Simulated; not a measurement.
`BN(C)B(C)F` + `[NH2][AlH2]` → `CB(F)[NH][AlH2]` + `BNC` at 600 K and 1 bar (ligand exchange at a B–N bond).

Isolated molecules relaxed with PBE0-D4/def2-TZVP; ΔE leaves out vibrations. CCSD(T)/CBS adds triple-zeta CCSD(T) − MP2 to the extrapolated MP2 energy (def2 sets, frozen cores). This one scheme is used for every species. One conformer a species, not always the lowest. Close contacts that the SMILES don't draw, and that count in the energies: Al···F 2.01 Å in `CB(F)[NH][AlH2]`.

```json
{"species": "`BN(C)B(C)F`", "CCSD(T)/CBS energy (Eh)": "-285.13931", "H − E (kJ/mol)": "362.7", "S (J/(mol·K))": "469.9"}
{"species": "`[NH2][AlH2]`", "CCSD(T)/CBS energy (Eh)": "-299.14566", "H − E (kJ/mol)": "138.4", "S (J/(mol·K))": "304.9"}
{"species": "`CB(F)[NH][AlH2]`", "CCSD(T)/CBS energy (Eh)": "-463.11231", "H − E (kJ/mol)": "259.5", "S (J/(mol·K))": "434.8"}
{"species": "`BNC`", "CCSD(T)/CBS energy (Eh)": "-121.18426", "H − E (kJ/mol)": "242.2", "S (J/(mol·K))": "328.7"}
```

H − E and S are ideal-gas, rigid-rotor, harmonic terms from PBE0-D4/def2-TZVP, for one conformer and one mirror image of each species. 1 Eh = 2625.50 kJ/mol, R = 8.31446 J/(mol·K).

Problem. By hand: ΔE, ΔH, ΔS and ΔG.

Solution. ΔE = (-463.11231) + (-121.18426) − (-285.13931) − (-299.14566) = -0.01160 Eh = -30.5 kJ/mol. Δ(H − E) = 259.5 + 242.2 − 362.7 − 138.4 = 0.6, so ΔH = -29.9 kJ/mol. ΔS = 434.8 + 328.7 − 469.9 − 304.9 = -11.3 J/(mol·K). ΔG = -29.9 − 600 × (-11.3)/1000 = -23.1 kJ/mol.

Problem. By hand: the equilibrium constant, and the temperature at which ΔG would vanish if ΔH and ΔS stayed fixed.

Solution. log₁₀ K = −ΔG/(RT ln 10) = 2.0. ΔG = 0 at ΔH/ΔS = 2646 K, far beyond where these terms or the molecules hold.

The number of gas molecules stays the same, so ΔS is small and ΔH decides. A doubt of 5 kJ/mol in ΔE shifts log₁₀ K by 0.4 here. Other conformers and mirror images would add mixing entropy, several J/(mol·K) or more a flexible species. Modes under 60 cm⁻¹, often nearly free rotors, make the harmonic entropy too high. These are equilibria of isolated gas molecules and say nothing of rates. Largest T1 diagnostic: 0.012 (customary marks: 0.02 for closed shells, 0.045 for open ones).

Wall times of runs on species here (6 to 14 atoms): PBE0-D4/def2-TZVP relaxation (4 runs), 4.7 s to 1.9 min each; PBE0-D4/def2-TZVP vibrational analysis (4 runs), 28 s to 4.3 min each. They ran on 2 to 4 threads of Arm Neoverse V1 or Arm Neoverse V2 (where recorded). Some hosts were shared with other jobs. The program was a development build.
